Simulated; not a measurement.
Stepwise reaction of `CO[Si](N)(F)F` with hydrogen, as a gas-phase model of exchange steps in deposition or etching. ΔE in kJ/mol.

Isolated molecules relaxed with PBE0-D4/def2-TZVP; ΔE leaves out vibrations. CBS: MP2 limit from def2 TZ/QZ plus the TZ coupled-cluster correction, frozen cores. This one scheme is used for every species. DFT in def2-TZVPP. B3LYP here is the variant with VWN-RPA as its local correlation; programs differ in this. One conformer a species, not always the lowest.

```json
{"step": "2", "reaction": "`CO[SiH](N)F` + H₂ → `CO[SiH2]N` + H–F", "PBE-D4": "134.6", "B3LYP-D4": "144.7", "ωB97M-V": "145.3", "CCSD(T)/CBS": "141.5"}
```

Question: Give the row of step 1, `CO[Si](N)(F)F` + H₂ → `CO[SiH](N)F` + H–F. (Estimate.)

Answer: the program gave:
| step | reaction | PBE-D4 | B3LYP-D4 | ωB97M-V | CCSD(T)/CBS |
| --- | --- | --- | --- | --- | --- |
| 1 | `CO[Si](N)(F)F` + H₂ → `CO[SiH](N)F` + H–F | 131.9 | 142.0 | 142.5 | 139.1 |

Question: By hand: ΔE of the 2 steps together at CCSD(T)/CBS.

Answer: (139.1) + (141.5) = 280.6 kJ/mol, or 140.3 kJ/mol a step.

In ΔE the steps differ by no more than 2.4 kJ/mol. All are uphill at CCSD(T)/CBS. PBE-D4 differs from CCSD(T)/CBS by -7.2 to -6.9 kJ/mol a step. Isolated molecules leave out the surface, adducts and barriers. Largest T1 diagnostic: 0.011.

Wall-clock times of runs on species here (2 to 11 atoms): PBE0-D4/def2-TZVPP single point (5 runs), 0.05 to 3.5 s each; PBE0-D4/def2-TZVP vibrational analysis (4 runs), 0.15 s to 2.9 min each. They ran on 2 to 4 threads of AMD EPYC 7R13 or Arm Neoverse V1 (where recorded). Some hosts were shared, and the program was a development build.
